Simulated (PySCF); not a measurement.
Members of one series of related molecules.

All values: CAM-B3LYP/def2-SVPD (PySCF) at GFN2-xTB geometries, gas phase, one conformer each. Core orbitals are frozen in the response; Δα² is half the sum of the squared differences of the principal polarisabilities.

(1) Rank by polarisability anisotropy Δα, lowest first.
A. `[CH3:1][O:2][CH2:3][SiH2:4][SiH2:5][CH2:6][Cl:7]` with C1–O2–C3–Si4 -173°, O2–C3–Si4–Si5 31°, C3–Si4–Si5–C6 163°, Si4–Si5–C6–Cl7 55°
B. `[CH2:1]=[CH:2][SiH2:3][SiH2:4][CH2:5][O:6][CH3:7]` with C1–C2–Si3–Si4 97°, C2–Si3–Si4–C5 -50°, Si3–Si4–C5–O6 -39°, Si4–C5–O6–C7 179°
C. `[CH3:1][O:2][CH2:3][SiH2:4][SiH2:5][Cl:6]` with C1–O2–C3–Si4 177°, O2–C3–Si4–Si5 -39°, C3–Si4–Si5–Cl6 -63°
D. `[CH3:1][O:2][CH2:3][SiH2:4][SiH2:5][CH:6]=[O:7]` with C1–O2–C3–Si4 -174°, O2–C3–Si4–Si5 34°, C3–Si4–Si5–C6 24°, Si4–Si5–C6–O7 52°
E. `[CH3:1][O:2][CH2:3][SiH2:4][SiH2:5][C:6]#[N:7]` with C1–O2–C3–Si4 -168°, O2–C3–Si4–Si5 32°, C3–Si4–Si5–C6 41°

(2) Rank by mean static polarisability, highest first.
A. `C(OC)[SiH2][SiH2]Cl`
B. `C=C[SiH2][SiH2]COC`
C. `COC[SiH2][SiH2]C=O`
D. `COC[SiH2][SiH2]CCl`

(3) Rank by dipole moment, lowest first.
A. `[CH2:1]=[CH:2][SiH2:3][SiH2:4][CH2:5][O:6][CH3:7]` with C1–C2–Si3–Si4 97°, C2–Si3–Si4–C5 -50°, Si3–Si4–C5–O6 -39°, Si4–C5–O6–C7 179°
B. `[CH3:1][O:2][CH2:3][SiH2:4][SiH2:5][C:6]#[N:7]` with C1–O2–C3–Si4 -168°, O2–C3–Si4–Si5 32°, C3–Si4–Si5–C6 41°
C. `[CH3:1][O:2][CH2:3][SiH2:4][SiH2:5][Cl:6]` with C1–O2–C3–Si4 177°, O2–C3–Si4–Si5 -39°, C3–Si4–Si5–Cl6 -63°

Results:

(1) C (2.29 Å³), D (2.71 Å³), E (3.08 Å³), B (4.07 Å³), A (4.68 Å³).

(2) D (16.55 Å³), B (16.28 Å³), C (14.79 Å³), A (14.54 Å³).

(3) A (1.85 D), C (2.08 D), B (3.37 D).

All values together:

```csv
SMILES,formula,μ (D),HOMO (eV),LUMO (eV),α (Å³),Δα (Å³),electrons,α per electron (Å³)
COC[SiH2][SiH2]CCl,C3H11ClOSi2,3.24,-9.10,0.77,16.55,4.68,82,0.202
C=C[SiH2][SiH2]COC,C4H12OSi2,1.85,-8.79,0.59,16.28,4.07,72,0.226
COC[SiH2][SiH2]Cl,C2H9ClOSi2,2.08,-9.26,0.54,14.54,2.29,74,0.196
COC[SiH2][SiH2]C=O,C3H10O2Si2,1.95,-8.19,-0.04,14.79,2.71,72,0.205
COC[SiH2][SiH2]C#N,C3H9NOSi2,3.37,-9.41,0.39,14.50,3.08,70,0.207
```

Conformers: `[CH3:1][O:2][CH2:3][SiH2:4][SiH2:5][CH2:6][Cl:7]` with C1–O2–C3–Si4 -173°, O2–C3–Si4–Si5 31°, C3–Si4–Si5–C6 163°, Si4–Si5–C6–Cl7 55°; `[CH2:1]=[CH:2][SiH2:3][SiH2:4][CH2:5][O:6][CH3:7]` with C1–C2–Si3–Si4 97°, C2–Si3–Si4–C5 -50°, Si3–Si4–C5–O6 -39°, Si4–C5–O6–C7 179°; `[CH3:1][O:2][CH2:3][SiH2:4][SiH2:5][Cl:6]` with C1–O2–C3–Si4 177°, O2–C3–Si4–Si5 -39°, C3–Si4–Si5–Cl6 -63°; `[CH3:1][O:2][CH2:3][SiH2:4][SiH2:5][CH:6]=[O:7]` with C1–O2–C3–Si4 -174°, O2–C3–Si4–Si5 34°, C3–Si4–Si5–C6 24°, Si4–Si5–C6–O7 52°; `[CH3:1][O:2][CH2:3][SiH2:4][SiH2:5][C:6]#[N:7]` with C1–O2–C3–Si4 -168°, O2–C3–Si4–Si5 32°, C3–Si4–Si5–C6 41°.

Time and hardware: 5 timed runs behind this (TDDFT CAM-B3LYP/def2-SVPD; inputs of 15 to 19 atoms) took 77 s to 2.2 min of wall time each (median 97 s), on one thread of Arm Neoverse N1. The hosts were shared with other jobs, which can slow a run.
